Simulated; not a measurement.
Reactions of C₂H₇NSSi (`C=CN[SiH2]S`).

Isolated molecules relaxed with PBE0-D4/def2-TZVP; ΔE leaves out vibrations. CCSD(T)/CBS adds triple-zeta CCSD(T) − MP2 to the extrapolated MP2 energy (def2 sets, frozen cores). This one scheme is used for every species, atoms too. Functionals use def2-TZVPP. Open shells (•) are unrestricted, without spin–orbit coupling. Spin–orbit coupling would lower the free atoms: a little for C, S, Si. Elements past krypton have def2 core potentials. For In outer-core shells are correlated without core-valence functions, so the limit isn't a true one: a few kJ/mol of doubt a bond, and 10 to 20 or more in all where bonds break to atoms. Each species was taken in one conformer, which may not be the lowest.

| reaction | CCSD(T)/CBS(def2) (kJ/mol) |
| --- | --- |
| `C=CN[SiH2]S` → 2 C• + 7 H• + N• + S• + Si• | ? |
| `C=CN[SiH2]S` → `C/N=C\[SiH2]S` | 107 |
| `C=CN[SiH2]S` → `C[SiH]1NCS1` | -31 |
| `C=CN[SiH2]S` → `[SiH3]C1NCS1` | ? |
| `C=CN[SiH2]S` → `C=NCS[SiH3]` | 136 |
| `C=CN[SiH2]S` → `C[SiH2]NC=S` | 3 |
| `C=CN[SiH2]S` + `N[SiH2]O[SiH](N)Cl` → `C=C[Si@@H](N)O[Si@H](N)Cl` + `N[SiH2]S` | ? |
| `C=CN[SiH2]S` + `C#[C][InH2]` → `C#C[SiH2]S` + `C=C[NH][InH2]` | 24 |
| `C=CN[SiH2]S` + H₂ → `C=CN[SiH3]` + H₂S | 50 |
| `C=CN[SiH2]S` + CH₄ → `C=CN[SiH2]C` + H₂S | 71 |

Q: Fill in the missing values. (Estimate.)

A: The calculation gave: `C=CN[SiH2]S` → 2 C• + 7 H• + N• + S• + Si•: +4369.1 kJ/mol; `C=CN[SiH2]S` → `[SiH3]C1NCS1`: +226.8 kJ/mol; `C=CN[SiH2]S` + `N[SiH2]O[SiH](N)Cl` → `C=C[Si@@H](N)O[Si@H](N)Cl` + `N[SiH2]S`: -48.7 kJ/mol.

Largest T1 diagnostic: 0.016, for `C=C[NH][InH2]`.

Wall times of runs on species here (2 to 17 atoms): PBE0-D4/def2-TZVPP single point (17 runs), 0.05 to 25 s each on 2 to 4 threads, plus one NVIDIA H100 GPU for 3 of the runs; PBE0-D4/def2-TZVP vibrational analysis (11 runs), 0.15 s to 3.5 min each on 2 to 4 threads, plus one NVIDIA H100 GPU for one of the runs. They ran on various AMD EPYC, Arm Neoverse and Intel Xeon processors (where recorded). Some hosts and some GPUs were shared, so the times are rough. The program was a development build.
